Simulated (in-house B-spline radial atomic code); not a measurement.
Settings and results of a run for the neptunium ion Np³⁸⁺ (with a hole in an inner shell). Method: Dirac-Hartree-Fock, average of the jj configuration, Fermi nucleus of rms radius 5.74355 fm. Calculated with an all-electron radial atomic-structure program (B-spline basis).

In the input, a minus or plus after the letter marks the j = l - 1/2 or j = l + 1/2 subshell.

Command:
```bash
python run_scf.py task.json out
```
Settings (nuclear radius in fm, mass in u):
```
Z                93
configuration    1s2 2s2 2p6 3s2 3p6 3d10 4s2 4p6 4d-4 4d+5 4f10
hamiltonian      dirac
method           hf
spin_polarised   False
nucleus          fermi
rms_radius       5.74355
atomic_mass      237.04817
speed_of_light   137.035999084
```

Output (hartree, bohr):
```
 radial grid: 57 intervals, B-splines of order 8, outer radius 2.6873 bohr

 iter        energy (Eh)    residual
    1      -27894.164524    5.87e+00
    2      -28030.741852    1.77e+00
    3      -28042.956673    6.27e-01
    4      -28044.524394    2.23e-01
    5      -28044.721473    6.47e-02
    6      -28044.742757    2.41e-03
    7      -28044.742775    4.89e-05
    8      -28044.742775    8.12e-07

 total energy                    -28044.74278
 kinetic                           34622.0542
 electron-nucleus                 -69689.6201
 electron-electron                  7022.8231

 first-order corrections (not in the total)
   Gaunt                            43.0851
   retardation                      -4.5081
   frequency dependence             -1.0538
   self-energy                      35.4262
   Uehling                          -8.9877
   Wichmann-Kroll                    0.4844
   recoil                            0.0373

 orbital      occ     eigenvalue          <r>       <r^2>       <1/r>     <1/r^3>       <r^4>       r_max    small
 1s1/2      2.000     -4445.2853    0.0134394 0.000254076     124.824           - 1.85283e-07    0.007973  1.31e-01
 2s1/2      2.000      -882.4752    0.0555711  0.00373105      31.656           - 2.49488e-05     0.04774  3.09e-02
 2p1/2      2.000      -852.2721    0.0449882  0.00257037      31.576           - 1.42834e-05     0.03402  3.10e-02
 2p3/2      4.000      -703.5032    0.0553016  0.00372867     23.0745       36712 2.73743e-05     0.04304  2.61e-02
 3s1/2      2.000      -263.9183     0.144227   0.0239631     11.5542           - 0.000872187      0.1345  1.07e-02
 3p1/2      2.000      -250.2668      0.13549   0.0215282     11.4512           - 0.000739735      0.1246  1.06e-02
 3p3/2      4.000      -215.2837     0.153681   0.0274677     9.21529     9262.05  0.00118044      0.1422  9.24e-03
 3d3/2      4.000      -193.9639     0.132539   0.0205951     9.09512     1643.45 0.000744386      0.1094  9.09e-03
 3d5/2      6.000      -186.8943     0.138078   0.0222332     8.63911     1257.12 0.000856635      0.1141  8.72e-03
 4s1/2      2.000      -103.3287     0.306814    0.106166     5.06943           -   0.0159174       0.296  4.07e-03
 4p1/2      2.000       -97.1436     0.303916    0.104974     4.97233           -   0.0158764      0.2915  3.98e-03
 4p3/2      4.000       -87.0850     0.334814    0.127004     4.24172     2663.09   0.0230049       0.323  3.52e-03
 4d3/2      4.000       -77.2804     0.326919     0.12255     4.08729     456.618   0.0223877      0.3089  3.33e-03
 4d5/2      5.000       -75.3612     0.335828    0.129136     3.94067     345.206   0.0247617      0.3179  3.22e-03
 4f5/2      4.286       -62.9391     0.313124    0.112289     3.72212     89.7992   0.0205212       0.264  2.91e-03
 4f7/2      5.714       -62.3288     0.317126    0.115027     3.66716     84.5078   0.0214551      0.2675  2.86e-03
```

Cost of the run: 0.72 s on 1 thread of Arm Neoverse V1, on a shared host.

For the Dirac Hamiltonian the kinetic term is c α·p + (β - 1)c².
